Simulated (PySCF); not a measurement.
These 5 structures share the formula C5H13AsGe. Method: PBE0-D3(BJ)/def2-SVP geometry optimisation, gas phase in PySCF 2.14.0. One conformer each; no zero-point energy, no entropy. No frequencies were run at this level. Point groups hold within 0.08 Å.

Question: Rank from lowest to highest electronic energy at this level (kJ/mol).
A. `[AsH2:1][GeH2:2][CH:3]1[CH2:4][CH2:5][CH2:6][CH2:7]1` with H–As1–Ge2–C3 46° and -47°, As1–Ge2–C3–C4 -62°, Ge2–C3–C4–C5 151°, C3–C4–C5–C6 -41°, C4–C5–C6–C7 40°, C5–C6–C7–C3 -25°
B. `[CH2:1]=[CH:2][GeH2:3][AsH:4][CH:5]([CH3:6])[CH3:7]` with C1–C2–Ge3–As4 4°, C2–Ge3–As4–C5 95°, Ge3–As4–C5–C6 -75°
C. `[CH3:1][AsH:2][GeH2:3][CH:4]1[CH2:5][CH2:6][CH2:7]1` with C1–As2–Ge3–C4 164°, As2–Ge3–C4–C5 163°, Ge3–C4–C5–C6 -100°, C4–C5–C6–C7 -16°, C5–C6–C7–C4 16°, Ge3–C4–C7–C6 100°
D. `[CH2:1]=[CH:2][CH2:3][AsH:4][GeH2:5][CH2:6][CH3:7]` with C1–C2–C3–As4 111°, C2–C3–As4–Ge5 -48°, C3–As4–Ge5–C6 -166°, As4–Ge5–C6–C7 -179°
E. `[CH2:1]=[CH:2][CH2:3][GeH2:4][AsH:5][CH2:6][CH3:7]` with C1–C2–C3–Ge4 -103°, C2–C3–Ge4–As5 61°, C3–Ge4–As5–C6 -166°, Ge4–As5–C6–C7 164°

Answer: A (0.0), E (84.8), D (85.3), C (87.1), B (92.5).

As drawn, the highest has a C=C bond outside aromatic rings, which the lowest lacks. Neighbours about 10 kJ/mol apart or less (C=C[CH2][GeH2][AsH]CC and C=CC[AsH][GeH2][CH2]C; C=CC[AsH][GeH2][CH2]C and C[AsH][GeH2][CH]1CCC1; C[AsH][GeH2][CH]1CCC1 and C=[CH][GeH2][AsH]C(C)C) can change places with a better method, another conformer or zero-point energy.

```csv
SMILES,E (Eh),E rel (kJ/mol),dipole (D),point group,"A, B, C (MHz)"
[AsH2][GeH2][CH]1CCCC1,-4509.81288,0.0,1.59,C1,"1780, 691.3, 579.5"
C=C[CH2][GeH2][AsH]CC,-4509.78057,84.8,0.82,C1,"1967, 677.3, 551.6"
C=CC[AsH][GeH2][CH2]C,-4509.78041,85.3,0.32,C1,"1852, 728.1, 543.8"
C[AsH][GeH2][CH]1CCC1,-4509.77971,87.1,0.63,C1,"2980, 616.5, 545.5"
C=[CH][GeH2][AsH]C(C)C,-4509.77766,92.5,1.07,C1,"1834, 753.4, 673.8"
```

Q: How do the relative energies change in single points at PBE0/pcSseg-1 (no added dispersion term) on the same geometries?

A: 
```
                SMILES  PBE0-D3(BJ)/def2-SVP (kJ/mol)  PBE0/pcSseg-1 (kJ/mol)  shift
[AsH2][GeH2][CH]1CCCC1                            0.0                     0.0    0.0
 C=C[CH2][GeH2][AsH]CC                           84.8                    70.0  -14.8
 C=CC[AsH][GeH2][CH2]C                           85.3                    70.8  -14.5
 C[AsH][GeH2][CH]1CCC1                           87.1                    79.2   -7.9
C=[CH][GeH2][AsH]C(C)C                           92.5                    79.1  -13.4
```

Each column counts from its own lowest isomer. The lowest isomer stays, but the order above it changes; the largest shift is 14.8 kJ/mol.

Wall-clock times with 20 atoms in the input: PBE0/pcSseg-1 NMR shielding (5 runs), 48 s to 2.1 min each; PBE0-D3(BJ)/def2-SVP geometry optimisation (5 runs), 3.9 to 6.5 min each. They ran on one thread of various Arm Neoverse and Intel Xeon processors. This isn't a like-for-like benchmark. The hosts were shared with other jobs, which can slow a run.
